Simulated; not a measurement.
Computed with an electronic-structure code on PBE0-D4/def2-TZVP structures; ΔE is electronic, products minus reactants. CCSD(T)/CBS is the MP2 limit (def2-TZVPP, def2-QZVPP) plus CCSD(T) − MP2 in def2-TZVPP, frozen cores. Functionals use def2-TZVPP. B3LYP here is the variant with VWN-RPA as its local correlation; programs differ in this. For Ga outer-core shells are correlated without core-valence functions, which leaves a few kJ/mol of doubt a bond. Scalar relativity is left out up to krypton. Each species was taken in one conformer, which may not be the lowest.

`[F][GaH][ZnH]` + `CNP` → `P[NH][ZnH]` + `[CH3][GaH][F]`  (redistribution)

CCSD(T)/CBS gives -68.8 kJ/mol.

Question: Another level gave -62.1 kJ/mol. Which?
A. SCS-MP2/def2-TZVPP
B. CCSD/def2-TZVPP
C. B3LYP-D4/def2-TZVPP
D. r2SCAN0-D4/def2-TZVPP

Answer: D. r2SCAN0-D4 -62.1, SCS-MP2/def2-TZVPP -74.1, CCSD/def2-TZVPP -66.7, B3LYP-D4 -53.4 kJ/mol.

Largest T1 diagnostic among the species: 0.016.

In def2-TZVPP, CCSD(T) changes the Hartree–Fock value by −24.0 kJ/mol (the triples alone add −2.8 kJ/mol) and MP2 by −37.4 kJ/mol. From r2SCAN to r2SCAN0 (25 % exact exchange), in def2-TZVPP and without D4, ΔE moves by +4.2 kJ/mol. Leaving LDA and LC-ωPBE aside and taking each functional with its dispersion term where it has one, the values, not all of them listed here, spread over 15.0 kJ/mol, from r2SCAN-D4 to revPBE-D4. LDA lies −7.2 kJ/mol from PBE without D4.

Wall-clock times of runs on species here (5 to 9 atoms): revPBE-D4/def2-TZVPP single point (4 runs), 1.1 to 2.5 s each; PBE0-D4/def2-TZVPP single point (4 runs), 1.3 to 3.5 s each; MP2/def2-QZVPP single point (2 runs), 8 to 11 s each; PBE0-D4/def2-TZVP vibrational analysis (4 runs), 39 to 95 s each. They ran on 2 to 4 threads of various Arm Neoverse and Intel Xeon processors (where recorded). Some hosts were shared with other jobs. The program was a development build.
